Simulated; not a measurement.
The numbers below are computed, except where a source is named.
Species: Ra13+. Configuration: [Xe] 4f14 5d7.

Level of theory: scalar-relativistic Kohn-Sham, PBE, spin-polarised, spherical densities, finite nucleus; open shells are filled with parallel spins first (spin-orbit coupling, left out, can overturn this in heavy ions); Fermi nuclear charge, rms radius 5.7211 fm (a radial shooting solver on a logarithmic mesh with Libxc functionals).

Energy parts (hartree):
total: -24913.3175
kinetic: 28777.1406
electron-nucleus: -62036.7740
Hartree: 8774.7087
exchange-correlation: -428.3928

Orbitals (lengths in bohr, moments of r in powers of bohr):
1s up: occ. 1; eigenvalue (hartree) -3834.492; <r> 0.01457; <r^2> 0.0002963
1s down: occ. 1; eigenvalue (hartree) -3834.492; <r> 0.01457; <r^2> 0.0002963
2s up: occ. 1; eigenvalue (hartree) -711.3919; <r> 0.06121; <r^2> 0.004453
2s down: occ. 1; eigenvalue (hartree) -711.3704; <r> 0.06121; <r^2> 0.004453
2p up: occ. 3; eigenvalue (hartree) -601.0228; <r> 0.05639; <r^2> 0.003896
2p down: occ. 3; eigenvalue (hartree) -601.0047; <r> 0.05639; <r^2> 0.003896
3s up: occ. 1; eigenvalue (hartree) -182.4729; <r> 0.1578; <r^2> 0.02852
3s down: occ. 1; eigenvalue (hartree) -182.4638; <r> 0.1578; <r^2> 0.02852
3p up: occ. 3; eigenvalue (hartree) -151.4459; <r> 0.1611; <r^2> 0.03011
3p down: occ. 3; eigenvalue (hartree) -151.4359; <r> 0.1611; <r^2> 0.03011
3d up: occ. 5; eigenvalue (hartree) -122.6029; <r> 0.1462; <r^2> 0.02500
3d down: occ. 5; eigenvalue (hartree) -122.5866; <r> 0.1462; <r^2> 0.02500
4s up: occ. 1; eigenvalue (hartree) -50.71894; <r> 0.3436; <r^2> 0.1332
4s down: occ. 1; eigenvalue (hartree) -50.69905; <r> 0.3436; <r^2> 0.1332
4p up: occ. 3; eigenvalue (hartree) -40.54820; <r> 0.3682; <r^2> 0.1539
4p down: occ. 3; eigenvalue (hartree) -40.52971; <r> 0.3682; <r^2> 0.1538
4d up: occ. 5; eigenvalue (hartree) -29.66568; <r> 0.3833; <r^2> 0.1691
4d down: occ. 5; eigenvalue (hartree) -29.64384; <r> 0.3832; <r^2> 0.1690
4f up: occ. 7; eigenvalue (hartree) -17.90530; <r> 0.3855; <r^2> 0.1748
4f down: occ. 7; eigenvalue (hartree) -17.88030; <r> 0.3850; <r^2> 0.1742
5s up: occ. 1; eigenvalue (hartree) -16.55038; <r> 0.7203; <r^2> 0.5784
5s down: occ. 1; eigenvalue (hartree) -16.44410; <r> 0.7186; <r^2> 0.5760
5p up: occ. 3; eigenvalue (hartree) -13.41111; <r> 0.8007; <r^2> 0.7166
5p down: occ. 3; eigenvalue (hartree) -13.28891; <r> 0.7995; <r^2> 0.7149
5d up: occ. 5; eigenvalue (hartree) -9.87216; <r> 0.9182; <r^2> 0.9483
5d down: occ. 2; eigenvalue (hartree) -9.74405; <r> 0.9191; <r^2> 0.9510

The highest occupied level is 5d down at -265.15 eV. Spin moment in Bohr magnetons: 3. The electron density at the nucleus is 4.847e+06 e/bohr^3 (large components only). The density falls to 0.001 e/bohr^3 at r = 2.11 bohr. For comparison, the ionisation energy in NIST's Atomic Spectra Database is 274 eV (theoretical). In exact Kohn-Sham theory the highest level is minus the ionisation energy, but local and semilocal functionals leave it too shallow, through self-interaction and a potential that decays too fast; potentials with the right tail come closer. The spin density at the nucleus is -42.94 e/bohr^3 (1s -0.98, 2s -9.45, 3s 0.47, 4s 9.52, 5s -42.51).

Timing: the calculation behind this took 0.27 s (wall time) on one thread (processor not recorded).
